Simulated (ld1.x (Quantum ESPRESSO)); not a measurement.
**Configuration tests for Dy (ultrasoft)**

```
Element                 : Dy
Generator               : ld1.x (Quantum ESPRESSO) 7.5
Type                    : ultrasoft
Functional              : PBE
Relativity              : scalar-relativistic
Frozen core             : [Kr] 4d10 4f9
Valence charge          : 11
Reference configuration : 5s2 5p6 5d1 6s0 6p0 (charge +2)
Partial waves           : 5s (bound): rcut 1.65, rcutus 2.05 bohr; 6s (bound, empty): rcut 1.65, rcutus 2.05 bohr; 5p (bound): rcut 2.35, rcutus 2.70 bohr; 6p (bound, empty): rcut 2.35, rcutus 2.70 bohr; 5d (bound): rcut 2.15, rcutus 3.00 bohr; 5d channel at 1.85 Ry: rcut 2.15, rcutus 3.00 bohr
Local potential         : all-electron potential smoothed inside 2.50 bohr (lloc = -2)
Core correction         : a·sin(br)/r model core, default radius (core density twice the valence density)
Augmentation charge     : built from norm-conserving waves at rcut, not smoothed further
```

Energies are relative to the spin-unpolarised reference configuration 5s2 5p6 5d1 6s0 6p0; without spin polarisation the order of configurations can differ from experiment. Not all tests gave a result: test run stopped at test 5 of 7 (negative rho).

| valence configuration | charge | ΔE all-electron (eV) | error AE − PS (meV) |
| --- | --- | --- | --- |
| 5s2 5p6 5d1 6s2 6p0 | 0 | -19.271 | -14289 |
| 5s2 5p6 5d1 6s1 6p0 | +1 | -12.431 | -7163 |
| 5s2 5p6 5d0 6s0 6p0 | +3 | 19.915 | -147 |
| 5s2 5p6 5d1 6s0 6p2 | 0 | -13.084 | -1310 |

These tests converged, but a pseudo level misses the all-electron one widely, so the file describes the atom poorly there or has found another state: 5s2 5p6 5d1 6s2 6p0: 5s by 9.6 eV (a node warning on the way); 5s2 5p6 5d1 6s1 6p0: 6s by 5.4 eV; 5s2 5p6 5d0 6s0 6p0: empty 6p by 2.5 eV; 5s2 5p6 5d1 6s0 6p2: 5d by 1.0 eV.

A Bessel basis up to 400 Ry misses an occupied level by 1.14 Ry, so cutoffs and ghosts were not judged.

The calculation behind this took 2.4 s of wall time on one thread (processor not recorded).
